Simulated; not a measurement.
Reactions of `N[Si](N)([SiH3])[SiH3]`.

Gas-phase electronic energies from the program, PBE0-D4/def2-TZVP geometries. CCSD(T)/CBS is the MP2 limit (def2-TZVPP, def2-QZVPP) plus CCSD(T) − MP2 in def2-TZVPP, frozen cores. This one scheme is used for every species. For Ga outer-core shells are correlated without core-valence functions, which leaves a few kJ/mol of doubt a bond. Scalar relativity is left out up to krypton. Each species was taken in one conformer, which may not be the lowest.

(1) Order these by ΔE at CCSD(T)/CBS, lowest first. (Estimate.)
A. `N[Si](N)([SiH3])[SiH3]` + H₂ → `N[SiH](N)[SiH3]` + SiH₄
B. `N[Si](N)([SiH3])[SiH3]` + HCl → `N[Si](N)([SiH3])Cl` + SiH₄
C. `N[Si](N)([SiH3])[SiH3]` + CH₄ → `C[Si](N)(N)[SiH3]` + SiH₄
D. `N[Si](N)([SiH3])[SiH3]` + `[AlH3]` → `N[Si](N)([AlH2])[SiH3]` + SiH₄
E. `N[Si](N)([SiH3])[SiH3]` + `C=C` → `C=C[Si](N)([SiH3])[SiH3]` + NH₃
F. `N[Si](N)([SiH3])[SiH3]` + `C[O][Ga]([NH2])[Cl]` → `[NH2][Ga]([Cl])[O][SiH3]` + `C[Si](N)(N)[SiH3]`

Largest T1 diagnostic: 0.013, for `C[O][Ga]([NH2])[Cl]`.

## Answers

(1) F (-2.21 eV), B (-1.31 eV), A (-0.24 eV), C (-0.04 eV), D (+0.05 eV), E (+0.46 eV).

Wall times of runs on species here: PBE0-D4/def2-TZVP relaxation (15 runs), 0.15 s to 2.1 min each. They ran on 2 to 4 threads of AMD EPYC 7R13 or Arm Neoverse V1 (where recorded), plus one NVIDIA H100 GPU for 5 of the runs. Some shared hosts and GPUs; development build.
